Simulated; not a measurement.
Cost and result up the ladder for Cr(NMe3)2Cl3 (C₆H₁₈Cl₃CrN₂) (30 atoms). Charge 0, multiplicity 4. Geometry: r2SCAN-D4/def2-SVP.

Cartesian coordinates in Å:
```
Cr 0.0008 -0.0088 0.0085
N -1.2338 1.1681 1.3598
C -0.4276 2.3170 1.8234
C -2.4444 1.6582 0.6638
C -1.6634 0.3722 2.5313
H -1.0242 2.9425 2.5137
H -0.1198 2.9176 0.9568
H 0.4633 1.9426 2.3463
H -2.1527 2.3040 -0.1732
H -3.0077 0.7979 0.2768
H -3.0749 2.2255 1.3741
H -2.2569 -0.4848 2.1876
H -0.7819 0.0049 3.0707
H -2.2758 1.0067 3.1989
N 1.2405 -1.1612 -1.3596
C 2.5466 -0.4779 -1.4717
C 1.4549 -2.5395 -0.8644
C 0.6051 -1.2421 -2.6934
H 3.2171 -1.0529 -2.1381
H 3.0005 -0.4041 -0.4731
H 2.3951 0.5297 -1.8818
H 1.9693 -2.5077 0.1036
H 0.4825 -3.0336 -0.7381
H 2.0662 -3.0994 -1.5968
H -0.3721 -1.7335 -2.5943
H 0.4617 -0.2321 -3.0955
H 1.2485 -1.8299 -3.3745
Cl 1.3482 -0.6012 1.7426
Cl -0.0055 1.7261 -1.4830
Cl -1.6597 -1.5043 -0.2204
```

The program on 2 threads of AMD EPYC 7R13 on a shared host and a share (18 GiB) of an NVIDIA H100 80GB HBM3. Times are rough, and most runs start from the orbitals of an earlier one. CAM-B3LYP-D4/def2-TZVP serves as the yardstick here, not as an exact answer. Differences are given only for rows in sets of like size (and for xTB, whose basis is part of the method), since another set adds its own error. Binding counts from free atoms at the same level (Cr septet, N quartet, C triplet, H doublet, Cl doublet; other spins of the atoms weren't run), without zero-point energy or a counterpoise term.

The 6-31G sets use Cartesian d functions. B3LYP takes the VWN-RPA correlation. HSE06 is defined as in plane-wave codes, on full-range PBE exchange. Correlated methods freeze 28 core orbitals; core or outer-core shells of Cr are correlated, in sets that lack core-valence functions. Single mean-field runs in def2-TZVP are fitted with def2-universal-jkfit.

Correlated methods converge slowly with the basis.

```json
{"level": "HF/STO-3G", "functions": "103", "wall time": "1.4 s", "binding energy per atom (eV)": "3.70", "difference from CAM-B3LYP-D4/def2-TZVP (eV)": "–"}
{"level": "HF/6-31G", "functions": "176", "wall time": "1.9 s", "binding energy per atom (eV)": "2.65", "difference from CAM-B3LYP-D4/def2-TZVP (eV)": "–"}
{"level": "B3LYP-D4/6-31G", "functions": "176", "wall time": "3.4 s", "binding energy per atom (eV)": "3.82", "difference from CAM-B3LYP-D4/def2-TZVP (eV)": "–"}
{"level": "PBE0-D4/def2-SVP", "functions": "287", "wall time": "4.2 s", "binding energy per atom (eV)": "3.86", "difference from CAM-B3LYP-D4/def2-TZVP (eV)": "–"}
{"level": "PBE-D4/def2-SVP", "functions": "287", "wall time": "4.2 s", "binding energy per atom (eV)": "3.94", "difference from CAM-B3LYP-D4/def2-TZVP (eV)": "–"}
{"level": "MP2/def2-TZVP", "functions": "512", "wall time": "4.7 s", "binding energy per atom (eV)": "3.69", "difference from CAM-B3LYP-D4/def2-TZVP (eV)": "-0.14"}
{"level": "HSE06-D4/def2-TZVP", "functions": "512", "wall time": "5.5 s", "binding energy per atom (eV)": "3.82", "difference from CAM-B3LYP-D4/def2-TZVP (eV)": "-0.01"}
{"level": "PBE0-D4/def2-TZVP (with forces)", "functions": "512", "wall time": "6.5 s", "binding energy per atom (eV)": "3.82", "difference from CAM-B3LYP-D4/def2-TZVP (eV)": "-0.01"}
{"level": "PBE-D4/def2-TZVP (with forces)", "functions": "512", "wall time": "6.5 s", "binding energy per atom (eV)": "3.89", "difference from CAM-B3LYP-D4/def2-TZVP (eV)": "0.06"}
{"level": "CAM-B3LYP-D4/def2-TZVP", "functions": "512", "wall time": "8.5 s", "binding energy per atom (eV)": "3.83", "difference from CAM-B3LYP-D4/def2-TZVP (eV)": "0.00"}
{"level": "r2SCAN-D4/def2-TZVP", "functions": "512", "wall time": "8.6 s", "binding energy per atom (eV)": "3.82", "difference from CAM-B3LYP-D4/def2-TZVP (eV)": "-0.01"}
```
